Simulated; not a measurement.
Question: These are the eigenvalues of the occupied orbitals of an atom or ion with whole-number occupations (hartree). All-electron calculation, non-relativistic Kohn-Sham, PBE, spin-polarised, spherical densities, point nucleus. Program: a radial shooting solver on a logarithmic mesh with Libxc functionals.

| orbital | eigenvalue |
|---|---|
| 1s up | -3859.342 |
| 1s down | -3858.848 |
| 2s up | -863.4269 |
| 2s down | -863.0517 |
| 2p up | -846.0952 |
| 2p down | -845.5706 |
| 3s up | -360.8487 |
| 3s down | -359.2521 |
| 3p up | -354.1788 |

Which element is it, and in what charge state? The configuration may be excited. Open shells, if any, are filled with parallel spins first.

Answer: Z = 91, protactinium, charge +76: Pa76+ in [Ne] 3s2 3p3. The list shows which subshells hold electrons but not how many an open one holds; the 1s level, -3859.3 hartree, gives Z - s = 87.9 by -(Z - s)^2/2, which with screening narrows Z to a few neighbours, and the depths of the outer levels then fix element, charge and occupations together.

Cost: the run behind this needed 0.12 s (wall time) on one thread (processor not recorded).
